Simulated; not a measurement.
Total energies of AlCl2(NCO) (AlCNCl2O) from the program at PBE-D4/def2-TZVP, gas phase (1 Eh = 27.2114 eV = 2625.5 kJ/mol). The reference geometry is relaxed at PBE-D4/def2-SVP.

```csv
state,geometry,energy (Eh)
charge 0 singlet,reference,-1330.53988
charge 1 doublet,reference,-1330.15591
charge 1 doublet,relaxed at PBE-D4/def2-SVP,-1330.15690
free Al atom (doublet),–,-242.22759
free Cl atom (doublet),–,-459.95840
free N atom (quartet),–,-54.53214
free C atom (triplet),–,-37.79597
free O atom (triplet),–,-75.00967
```

Problem. Work out the vertical ionisation energy to the doublet.

Solution. E(charge 1 doublet) − E(charge 0 singlet) = -1330.15591 − (-1330.53988) = 0.38397 Eh = 10.45 eV. For comparison, −ε of the highest occupied level is 7.62 eV at this level, 2.83 eV less.

Problem. How much does the charge 1 doublet relax, and what is the adiabatic ionisation energy?

Solution. Relaxation: -1330.15591 − (-1330.15690) = 0.00099 Eh = 0.03 eV. Adiabatic ionisation energy: 0.38298 Eh = 10.42 eV, without zero-point energy. 

Problem. What is the binding energy per atom against free atoms?

Solution. Atoms: 1 × (-242.22759) + 2 × (-459.95840) + 1 × (-54.53214) + 1 × (-37.79597) + 1 × (-75.00967) = -1329.48217 Eh. Binding: -1329.48217 − (-1330.53988) = 1.05771 Eh = 28.78 eV, or 4.80 eV for each of 6 atoms (no zero-point energy, no counterpoise term).

Cost: 3 timed runs behind this (PBE-D4/def2-TZVP single point; inputs of 6 atoms) needed 2.8 to 7 s of wall time each, on 4 threads of Intel Xeon at 2.5 GHz. Launch command: `dft run in.yaml --threads 4 --pin off --events-out ev --progress --plain --max-ram 4787MiB`. The hosts were shared, so the times are rough. The program was a development build.
